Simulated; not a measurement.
Question: Isoelectronic series with 14 electrons, all held in the configuration [Ne] 3s2 3p2, which need not be the ground one along the series. Method: scalar-relativistic Kohn-Sham, r2SCAN, spin-polarised, spherical densities, finite nucleus; open shells are filled with parallel spins first (spin-orbit coupling, left out, can overturn this in heavy ions); meta-GGA in the generalised Kohn-Sham scheme; Fermi nuclear charge, rms radius of each element as measured or else 0.836 A^(1/3) + 0.57 fm; computed with a radial shooting solver on a logarithmic mesh with Libxc functionals. Total energies (hartree) and orbital eigenvalues (hartree) (* marks an orbital that is empty in some or all of the ions):

ion,E (hartree),3p down*,3p up,3s down,3s up
Mo28+,-3485.43875,-54.34898,-55.00682,-57.79740,-58.45940
Sn36+,-5095.68388,-86.50739,-87.32870,-91.59754,-92.42175
Ce44+,-7043.3757,-126.3456,-127.3322,-133.8210,-134.8119
Dy52+,-9351.4716,-174.1061,-175.2604,-185.0981,-186.2616
W60+,-12050.0611,-230.0825,-231.4081,-246.2740,-247.6167
Pb68+,-15178.6210,-294.6237,-296.1257,-318.4836,-320.0129
Cf84+,-22956.0231,-451.1053,-452.9892,-502.8150,-504.7398
Sg92+,-27779.3956,-544.0732,-546.1755,-620.2182,-622.3486
Fl100+,-33407.7636,-647.6754,-650.0330,-760.0670,-762.3977

Estimate the row of Th76+.

Answer: E (hartree) -18789.4636; 3p down* -368.1394; 3p up -369.8258; 3s down -403.2685; 3s up -404.9920.

Time and hardware: 10 timed runs behind this took 0.1 to 0.12 s of wall time each (median 0.11 s), on one thread (processor not recorded).
